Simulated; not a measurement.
All-electron atom: Sn IV in [Kr] 4d10 5s1.

Method: Dirac Kohn-Sham, PBE, spin-unpolarised, spherical densities, point nucleus; speed of light set to 205.554 atomic units (1.5 times the physical value, a model run); computed with a radial shooting solver on a logarithmic mesh with Libxc functionals.

Energy parts (hartree):
| part | energy |
|---|---|
| total | -6088.95009 |
| kinetic | 6222.42457 |
| electron-nucleus | -14553.65784 |
| Hartree | 2404.11492 |
| exchange-correlation | -161.83174 |

Orbitals (lengths in bohr, moments of r in powers of bohr; r(max) is where P^2 peaks):
\begin{tabular}{lrrrr}
orbital & occ. & eigenvalue (hartree) & r(max) & small-component weight \\ \hline
1s1/2 & 2 & -1045.089 & 0.01955 & 1.47e-02 \\
2s1/2 & 2 & -156.6306 & 0.1092 & 3.09e-03 \\
2p1/2 & 2 & -146.4996 & 0.08492 & 3.10e-03 \\
2p3/2 & 4 & -142.9045 & 0.08688 & 3.03e-03 \\
3s1/2 & 2 & -31.04058 & 0.3147 & 8.92e-04 \\
3p1/2 & 2 & -26.89009 & 0.3011 & 8.67e-04 \\
3p3/2 & 4 & -26.23638 & 0.3056 & 8.51e-04 \\
3d3/2 & 4 & -18.69726 & 0.2506 & 8.00e-04 \\
3d5/2 & 6 & -18.55507 & 0.2519 & 7.95e-04 \\
4s1/2 & 2 & -5.78597 & 0.7608 & 2.39e-04 \\
4p1/2 & 2 & -4.40560 & 0.7877 & 2.13e-04 \\
4p3/2 & 4 & -4.28826 & 0.7984 & 2.08e-04 \\
4d3/2 & 4 & -2.05471 & 0.8807 & 1.46e-04 \\
4d5/2 & 6 & -2.03724 & 0.8848 & 1.45e-04 \\
5s1/2 & 1 & -1.29183 & 1.933 & 4.16e-05 \\
\end{tabular}

The highest occupied level is 5s1/2 at -35.153 eV. The density falls to 0.001 e/bohr^3 at r = 3.36 bohr.

The calculation behind this took 0.12 s (wall time) on one thread (processor not recorded).
